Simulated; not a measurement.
Reactions of C5H10, SMILES `CC1CCC1`.

Isolated molecules relaxed with PBE0-D4/def2-TZVP; ΔE leaves out vibrations. CBS: MP2 limit from def2 TZ/QZ plus the TZ coupled-cluster correction, frozen cores. This one scheme is used for every species, atoms too. Double bonds are as drawn, so ΔE can hold a change between cis and trans. DFT in def2-TZVPP. No spin–orbit coupling; open shells (•) take unrestricted orbitals. Spin–orbit coupling would lower the free atoms: a little for C. Each species was taken in one conformer, which may not be the lowest.

```tsv
reaction	CCSD(T)/CBS(def2) (kJ/mol)
`CC1CCC1` + NH₃ → `NC1CCC1` + CH₄	?
`CC1CCC1` → `C1CCC1` + `[CH2]` (triplet)	443
`CC1CCC1` → `C=CC(C)C`	?
`CC1CCC1` + `O/C=C\Cl` → `CO/C=C/Cl` + `C1CCC1`	73
`CC1CCC1` → `C[C@H]1C[C@@H]1C`	1
`CC1CCC1` + `B[SiH2]O` → `B[SiH2]OC` + `C1CCC1`	60
`CC1CCC1` → 5 C• + 10 H•	6044
`CC1CCC1` + H₂O → `OC1CCC1` + CH₄	28
`CC1CCC1` → `[CH3]`• + `[CH]1CCC1`•	?
```

**Question.** Fill in the missing values. (Estimate.)

**Answer.** Computed: `CC1CCC1` + NH₃ → `NC1CCC1` + CH₄: +17.1 kJ/mol; `CC1CCC1` → `C=CC(C)C`: -20.9 kJ/mol; `CC1CCC1` → `[CH3]`• + `[CH]1CCC1`•: +404.7 kJ/mol.

Largest T1 diagnostic: 0.012, for `O/C=C\Cl`.

Wall times of runs on species here: PBE0-D4/def2-TZVP vibrational analysis (11 runs), 0.8 s to 2.2 min each. They ran on 2 to 4 threads of various AMD EPYC and Arm Neoverse processors (where recorded). Some shared hosts; development build.
